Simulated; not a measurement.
Reactions of CH8AlNSi, SMILES `C[SiH2][NH][AlH2]`.

Computed with an electronic-structure code on PBE0-D4/def2-TZVP structures; ΔE is electronic, products minus reactants. CCSD(T)/CBS is the MP2 limit (def2-TZVPP, def2-QZVPP) plus CCSD(T) − MP2 in def2-TZVPP, frozen cores. This one scheme is used for every species. For Se outer-core shells are correlated without core-valence functions, which leaves a few kJ/mol of doubt a bond. Scalar relativity is left out up to krypton. One conformer a species, not always the lowest. Close contacts that the SMILES don't draw, and that count in the energies: S···B 2.14 Å in `BCSBO`.

```json
{"reaction": "`C[SiH2][NH][AlH2]` + `[CH2]1[NH][AlH]1` → `[AlH2][N]1[CH2][AlH]1` + `C[SiH2]N`", "CCSD(T)/CBS(def2) (kJ/mol)": "3"}
{"reaction": "`C[SiH2][NH][AlH2]` + `N=C[SeH]` → `[AlH2]/[N]=C\\[SeH]` + `C[SiH2]N`", "CCSD(T)/CBS(def2) (kJ/mol)": "?"}
{"reaction": "`C[SiH2][NH][AlH2]` + `CC1([SiH3])BO1` → `[CH3][AlH][NH][SiH2]C` + `[SiH3]C1BO1`", "CCSD(T)/CBS(def2) (kJ/mol)": "?"}
{"reaction": "`C[SiH2][NH][AlH2]` + HCl → `[AlH2][NH][SiH2]Cl` + CH₄", "CCSD(T)/CBS(def2) (kJ/mol)": "-115"}
{"reaction": "`C[SiH2][NH][AlH2]` + `BCCCl` → `C[SiH2]CCCl` + `B[NH][AlH2]`", "CCSD(T)/CBS(def2) (kJ/mol)": "-63"}
{"reaction": "`C[SiH2][NH][AlH2]` + `BNCCN` → `NC[SiH2][NH][AlH2]` + `BNCC`", "CCSD(T)/CBS(def2) (kJ/mol)": "29"}
{"reaction": "`C[SiH2][NH][AlH2]` + `O[SiH2][AlH2]` → `[AlH2][O][SiH2][AlH2]` + `C[SiH2]N`", "CCSD(T)/CBS(def2) (kJ/mol)": "-51"}
{"reaction": "`C[SiH2][NH][AlH2]` + `BCSBO` → `BC[SiH2][NH][AlH2]` + `CSBO`", "CCSD(T)/CBS(def2) (kJ/mol)": "12"}
```

Task: Fill in the missing values. (An estimate is asked.)

Result: The calculation gave: `C[SiH2][NH][AlH2]` + `N=C[SeH]` → `[AlH2]/[N]=C\[SeH]` + `C[SiH2]N`: +13.3 kJ/mol; `C[SiH2][NH][AlH2]` + `CC1([SiH3])BO1` → `[CH3][AlH][NH][SiH2]C` + `[SiH3]C1BO1`: -34.5 kJ/mol.

Largest T1 diagnostic: 0.016, for `[SiH3]C1BO1`.

Wall-clock times of runs on species here (2 to 15 atoms): PBE0-D4/def2-TZVPP single point (23 runs), 0.2 to 4.7 s each; MP2/def2-QZVPP single point (21 runs), 7.5 to 40 s each; PBE0-D4/def2-TZVP relaxation (23 runs), 0.65 s to 3.1 min each; PBE0-D4/def2-TZVP vibrational analysis (16 runs), 1.5 s to 3 min each. They ran on 2 to 4 threads of various AMD EPYC, Arm Neoverse and Intel Xeon processors (where recorded). Some hosts were shared, so the times are rough. The program was a development build.
